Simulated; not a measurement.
Start from `CCC[S][AlH2]` and change one atom or group to get `CCC[SiH2]S`.

PBE0-D4/def2-TZVP geometries, multiplicity 1. Each molecule was computed in one conformer, which needn't be the lowest.

| property | `CCC[S][AlH2]` |
| --- | --- |
| HOMO energy (ωB97M-V/def2-TZVPP) / eV | -9.34 |
| HOMO–LUMO gap (PBE/def2-TZVPP) / eV | 4.04 |
| size of the dipole moment (B3LYP/def2-TZVPP) / D | 1.61 |
| HOMO–LUMO gap (ωB97M-V/def2-TZVPP) / eV | 9.68 |
| HOMO energy (PBE/def2-TZVPP) / eV | -6.05 |
| HOMO energy (PBE0/def2-TZVPP) / eV | -7.17 |

Question: What does the change do to each property? (Best estimate.)

Answer: Computed: 
```
                                        property  `CCC[SiH2]S`  shift
           HOMO energy (ωB97M-V/def2-TZVPP) / eV         -9.47  -0.13
             HOMO–LUMO gap (PBE/def2-TZVPP) / eV          5.57   1.53
size of the dipole moment (B3LYP/def2-TZVPP) / D          1.74   0.13
         HOMO–LUMO gap (ωB97M-V/def2-TZVPP) / eV         11.53   1.85
               HOMO energy (PBE/def2-TZVPP) / eV         -6.06  -0.01
              HOMO energy (PBE0/def2-TZVPP) / eV         -7.28  -0.11
```

With PBE0 the HOMO falls by 0.11 eV and the LUMO rises by 1.66 eV, so the gap widens by about 1.77 eV. PBE moves the HOMO by -0.01 eV and ωB97M-V by -0.13 eV. Dipoles are sizes alone; their direction can turn.

B3LYP here is the variant with VWN-RPA as its local correlation; programs differ in this.

Positive LUMOs are unbound, so they and the gaps depend on the basis.

Wall-clock times of runs on species here (14 to 15 atoms): PBE0-D4/def2-TZVPP single point (2 runs), 2 to 4.9 s each on 2 to 4 threads, plus one NVIDIA H100 GPU for one of the runs; PBE0-D4/def2-TZVP relaxation (2 runs), 12 to 49 s each on 2 to 4 threads, plus one NVIDIA H100 GPU for one of the runs. They ran on AMD EPYC 7R13 or Arm Neoverse V1. The hosts and some GPUs were shared with other jobs. The program was a development build.
